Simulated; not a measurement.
Computed with an electronic-structure code.

C3H4BrF (`FC/C=C/Br`) at its PBE0-D4/def2-TZVP geometry, where that method's forces vanish. The species carries charge 0 and has multiplicity 1.

```tsv
atom	x (Å)	y (Å)	z (Å)
F1	-1.5492	1.5269	0.3349
C2	-0.4332	0.8157	0.7458
C3	0.2265	0.1764	-0.4233
C4	0.3903	-1.1332	-0.4966
Br5	1.2550	-1.9925	-1.9218
H6	0.2408	1.5285	1.2327
H7	-0.7539	0.0707	1.4791
H8	0.5796	0.8288	-1.2153
H9	0.0441	-1.8213	0.2646
```

**Question.** For each bond, give half the difference of the two atoms' forces along it (eV/Å; positive pushes the atoms apart) under PBE-D4, r2SCAN-D4, B3LYP-D4, ωB97M-V in def2-TZVPP. (Estimate.)

**Answer.** The calculation gave: 
| bond | length (Å) | PBE-D4 | r2SCAN-D4 | B3LYP-D4 | ωB97M-V |
| --- | --- | --- | --- | --- | --- |
| F1–C2 | 1.386 | 0.57 | 0.38 | 0.42 | 0.22 |
| C2–C3 | 1.487 | -0.23 | -0.06 | 0.06 | 0.21 |
| C2–H6 | 1.095 | 0.09 | -0.06 | -0.14 | -0.17 |
| C2–H7 | 1.093 | 0.09 | -0.07 | -0.13 | -0.14 |
| C3–C4 | 1.322 | 0.38 | 0.16 | -0.02 | -0.13 |
| C3–H8 | 1.085 | 0.03 | -0.09 | -0.10 | -0.09 |
| C4–Br5 | 1.875 | 0.10 | 0.15 | 0.34 | 0.18 |
| C4–H9 | 1.083 | 0.01 | -0.11 | -0.16 | -0.10 |

B3LYP here is the variant with VWN-RPA as its local correlation; programs differ in this.

Wall-clock times of runs on this molecule (9 atoms): PBE-D4/def2-TZVPP single point, 2 s; PBE0-D4/def2-TZVPP single point, 2.6 s; B3LYP-D4/def2-TZVPP single point, 3.7 s; B97M-V/def2-TZVPP single point, 6.5 s; PBE0-D4/def2-TZVP relaxation, 31 s; PBE0-D4/def2-TZVP vibrational analysis, 1.9 min. They ran on 4 threads of AMD EPYC 7B13. The hosts were shared with other jobs. The program was a development build.
